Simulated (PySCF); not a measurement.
C3H7O, doublet, at a GFN2-xTB geometry; CCSD/6-31G in PySCF.

A correct input:

PySCF was given this input:
```python
from pyscf import gto, scf, cc

mol = gto.Mole()
mol.atom = '''
O 
C  1 1.409594
C  1 1.359771 2 116.111077
C  2 1.520285 1 108.697611 3 -176.459059
H  2 1.100551 1 109.773653 3 -55.467817
H  2 1.100458 5 107.866224 1 -119.395257
H  3 1.076168 1 119.395922 2 20.120315
H  3 1.071449 7 121.166584 1 -151.318060
H  4 1.086520 2 109.899696 6 60.828420
H  4 1.086702 9 108.538345 2 -120.356351
H  4 1.086227 9 109.214829 10 -118.950339
'''
mol.basis = '6-31g'
mol.spin = 1
mol.verbose = 4
mol.build()

mf = scf.UHF(mol)
mf.kernel()

mycc = cc.CCSD(mf)
mycc.kernel()
print('E(CCSD) = %.10f' % mycc.e_tot)
mf.analyze()
```

It converges to -192.81318 Eh.

Edit:
```diff
 mf = scf.UHF(mol)
+mf.max_cycle = 4
 mf.kernel()
```

Q: Predict the outcome of the edited job.

A: max_cycle is too small for the SCF. The run doesn't converge: `SCF not converged.`.

Edit:
```diff
 mol.spin = 1
+mol.charge = 1
 mol.build()
```

Q: What does the program do after this edit?

A: The charge was typed as 1. The program stops before any SCF cycle: `RuntimeError: Electron number 32 and spin 1 are not consistent`.

Edit:
```diff
 H  4 1.086520 2 109.899696 6 60.828420
-H  4 1.086702 9 108.538345 2 -120.356351
+H  4 1.086702 4 108.538345 2 -120.356351
 H  4 1.086227 9 109.214829 10 -118.950339
```

Q: What does the program do after this edit?

A: Row 10 names one atom for both the bond and the angle. The program stops before any SCF cycle: `numpy.linalg.LinAlgError: A singular matrix detected: slice(s) [0] are singular.`.

Edit:
```diff
 mf = scf.UHF(mol)
+mf.max_cycle = 2
 mf.kernel()
```

Q: Predict the outcome of the edited job.

A: The correlated step ran on an unconverged SCF. The run doesn't converge: `SCF not converged.`.
